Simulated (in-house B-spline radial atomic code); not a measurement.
Successive ionisation energies of hassium; each step leads to the configuration of the next row (after the last: [Xe] 4f14 5d6). Dirac energy differences include first-order Breit, QED and recoil terms. NIST's values go from ground level to ground level; the uncertainty of those that are theory runs from under 0.1 % in few-electron ions to several per cent in heavy many-electron ones. Computed with a B-spline radial code for spherical atoms: Dirac-Hartree-Fock, average of the configuration, finite nuclei.

For ions that NIST doesn't list, the configuration is carried over from the isoelectronic series.

| ion | configuration | ionisation energy (eV) | tabulated value (eV) | tabulated kind | computed minus tabulated (eV) | highest orbital | largest mean radius (bohr) |
| --- | --- | --- | --- | --- | --- | --- | --- |
| Hs23+ | [Xe] 4f14 5d10 5f5 6s2 | 559.4 | - | - | - | 5f7/2 | 0.88312 |
| Hs24+ | [Xe] 4f14 5d10 5f4 6s2 | 592.8 | - | - | - | 5f7/2 | 0.87445 |
| Hs25+ | [Xe] 4f14 5d10 5f3 6s2 | ? | - | - | - | ? | ? |
| Hs26+ | [Xe] 4f14 5d10 5f2 6s2 | ? | - | - | - | ? | ? |
| Hs27+ | [Xe] 4f14 5d10 5f1 6s2 | 689.2 | - | - | - | 6s1/2 | 0.84975 |
| Hs28+ | [Xe] 4f14 5d10 5f1 6s1 | ? | - | - | - | ? | ? |
| Hs29+ | [Xe] 4f14 5d10 5f1 | 757.1 | - | - | - | 5f7/2 | 0.63602 |
| Hs30+ | [Xe] 4f14 5d10 | 995.3 | 984 | tabulated theory | 11.3 | 5d5/2 | 0.58767 |
| Hs31+ | [Xe] 4f14 5d9 | 1034.2 | 1020 | tabulated theory | 14.2 | 5d5/2 | 0.58331 |
| Hs32+ | [Xe] 4f14 5d8 | 1073.5 | 1060 | tabulated theory | 13.5 | 5d5/2 | 0.57939 |
| Hs33+ | [Xe] 4f14 5d7 | 1113.1 | 1101 | tabulated theory | 12.1 | 5d5/2 | 0.57554 |

**Question.** Fill in the row of Hs25+.

**Answer.** ionisation energy (eV): 626.7; highest orbital: 5f7/2; largest mean radius (bohr): 0.86601.

**Question.** Fill in the row of Hs26+.

**Answer.** ionisation energy (eV): 661.2; highest orbital: 5f7/2; largest mean radius (bohr): 0.85778.

**Question.** Fill in the row of Hs28+.

**Answer.** ionisation energy (eV): 717.3; highest orbital: 6s1/2; largest mean radius (bohr): 0.84371.

Where a p, d or f electron is removed, the computed value is a mean over both j, so it misses the tabulated one by a part of the spin-orbit splitting; averaging over terms and missing correlation add to the gap, relatively most at low charge.

Cost: 12 timed runs behind this took 0.77 to 2.1 s of wall time each (median 1.3 s), on one thread (processor not recorded).
